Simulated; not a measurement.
Reactions of CH4BNSe (`C=NB[SeH]`).

Isolated molecules relaxed with PBE0-D4/def2-TZVP; ΔE leaves out vibrations. CCSD(T)/CBS is the MP2 limit (def2-TZVPP, def2-QZVPP) plus CCSD(T) − MP2 in def2-TZVPP, frozen cores. This one scheme is used for every species. DFT in def2-TZVPP. For Ga, Se outer-core shells are correlated without core-valence functions, which leaves a few kJ/mol of doubt a bond. Scalar relativity is left out up to krypton. One conformer a species, not always the lowest.

| reaction | MP2/CBS(def2) (kJ/mol) | CCSD/CBS(def2) (kJ/mol) | PBE0-D4 (kJ/mol) |
| --- | --- | --- | --- |
| `C=NB[SeH]` + `N=C[SiH3]` → `N=C([SiH3])[SeH]` + `BN=C` | 70 | 75 | 67 |
| `C=NB[SeH]` + `BB` → `BBB[SeH]` + `C=N` | 79 | 71 | 74 |
| `C=NB[SeH]` + HCl → `ClB[SeH]` + `C=N` | 0 | 0 | 9 |
| `C=NB[SeH]` + `[OH][GaH2]` → `[OH][GaH][SeH]` + `BN=C` | -52 | -55 | -52 |
| `C=NB[SeH]` + `O[SiH2][SiH3]` → `O[SiH]([SiH3])[SeH]` + `BN=C` | -21 | -20 | -21 |
| `C=NB[SeH]` + `C1OCS1` → `[SeH]C1OCS1` + `BN=C` | 88 | 92 | 89 |
| `C=NB[SeH]` + SiH₄ → `C=NB[SiH3]` + H₂Se | 75 | 65 | 58 |
| `C=NB[SeH]` + `[F][GaH][SH]` → `[F][Ga]([SH])[SeH]` + `BN=C` | -43 | -45 | -42 |
| `C=NB[SeH]` + `C[SiH3]` → `C=NBC[SiH3]` + H₂Se | 56 | 51 | 51 |

(1) Give the CCSD(T)/CBS values in the same order. (Estimate.)

Largest T1 diagnostic: 0.017, for `C=NB[SiH3]`.

Answers

(1) The calculation gave: 71, 70, 0, -54, -21, 88, 64, -44, 51 kJ/mol.

Wall times of runs on species here (2 to 13 atoms): PBE0-D4/def2-TZVPP single point (22 runs), 0.2 to 5.5 s each on 2 to 4 threads; PBE0-D4/def2-TZVP vibrational analysis (19 runs), 1.5 s to 3.7 min each on 2 to 4 threads, plus one NVIDIA H100 GPU for one of the runs. They ran on various AMD EPYC, Arm Neoverse and Intel Xeon processors (where recorded). Some hosts and some GPUs were shared, so the times are rough. The program was a development build.
